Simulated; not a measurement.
The nobelium ion No95+, configuration [He] 2s2 2p3 (the NIST ground configuration). Calculated with a radial shooting solver on a logarithmic mesh with Libxc functionals: non-relativistic Kohn-Sham, TPSS, spin-polarised, spherical densities, point nucleus; open shells are filled with parallel spins first (spin-orbit coupling, left out, can overturn this in heavy ions); meta-GGA in the generalised Kohn-Sham scheme; relativity is left out, which matters for an element this heavy.

Normalised radial functions P(r) = r R(r), r in bohr:

r            2s up  2s down    3s up
0.000547    0.3669   0.3656   0.1963
0.0006788   0.4491   0.4476   0.2404
0.0008425   0.5480   0.5461   0.2933
0.001046    0.6659   0.6635   0.3563
0.001298    0.8048   0.8020   0.4306
0.001611    0.9663   0.9629   0.5168
0.001999    1.1504   1.1464   0.6151
0.002481    1.3551   1.3504   0.7242
0.003079    1.5746   1.5691   0.8407
0.003821    1.7976   1.7913   0.9585
0.004743    2.0052   1.9982   1.0667
0.005886    2.1687   2.1611   1.1492
0.007306    2.2474   2.2395   1.1831
0.008995    2.1947   2.1869   1.1421
0.01116     1.9484   1.9412   0.9903
0.01385     1.4499   1.4441   0.6955
0.0172      0.6621   0.6586   0.2399
0.02134    -0.4040  -0.4043  -0.3611
0.02649    -1.6588  -1.6549  -1.0345
0.03287    -2.9146  -2.9068  -1.6303
0.0408     -3.9023  -3.8941  -1.9277
0.05063    -4.3471  -4.3416  -1.6922
0.06284    -4.0976  -4.0980  -0.7973
0.07799    -3.2378  -3.2430   0.6258
0.0968     -2.0927  -2.1008   2.1172
0.1192     -1.0994  -1.1068   3.0289
0.1479     -0.4260  -0.4303   3.0257
0.1836     -0.1166  -0.1183   2.1940
0.2278     -0.0208  -0.0212   1.1396
0.2828     -0.0022  -0.0023   0.4046
0.3509     -0.0001  -0.0001   0.0914
0.4356     0.0000  0.0000   0.0119

2s up: eigenvalue -32546 eV, 1 radial node at r = 0.0198 bohr, <r> = 0.0602 bohr, 90 % of the charge inside 0.0917 bohr. 2s down: eigenvalue -32423 eV, 1 radial node at r = 0.0198 bohr, <r> = 0.0603 bohr, 90 % of the charge inside 0.0919 bohr. 3s up (empty): eigenvalue -14160.9 eV, 2 radial nodes at r = 0.0188, 0.0714 bohr, <r> = 0.137 bohr, 90 % of the charge inside 0.198 bohr.

Run time: the run behind this took 0.07 s on one thread (processor not recorded).
